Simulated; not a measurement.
Input for the program:
Input:
```yaml
crystal:
  periodic: [false, false, false]
  atoms:
    - {symbol: O, position_ang: [1.38853713, -0.51590583, 0.01051031]}
    - {symbol: B, position_ang: [0.20908749, -0.07768568, 0.00158265]}
    - {symbol: O, position_ang: [-1.00172711, -0.92452147, -0.01805196]}
    - {symbol: O, position_ang: [-0.15521681, 1.35437970, 0.00929466]}
    - {symbol: H, position_ang: [-1.79094674, -0.38149600, -0.00178848]}
    - {symbol: H, position_ang: [-1.10723642, 1.45830523, -0.02014885]}
basis:
  gaussian:
    orbitals: 6-31G
hamiltonian:
  xc: pbe0
total_charge: -1
magnetization: {spin_polarized: false}
correlation: {method: ccsd}
```

### Question
What does this run give for the total energy, T1 diagnostic, coupled-cluster correlation energy (without the perturbative part)?

### Answer

```
Item                                                                      Result
------------------------------------------------------------------  ------------
total energy                                                        -250.8880 Eh
T1 diagnostic                                                              0.008
coupled-cluster correlation energy (without the perturbative part)    -0.4451 Eh
```

A gas-phase anion may not be bound at this level; its values then depend on the basis.
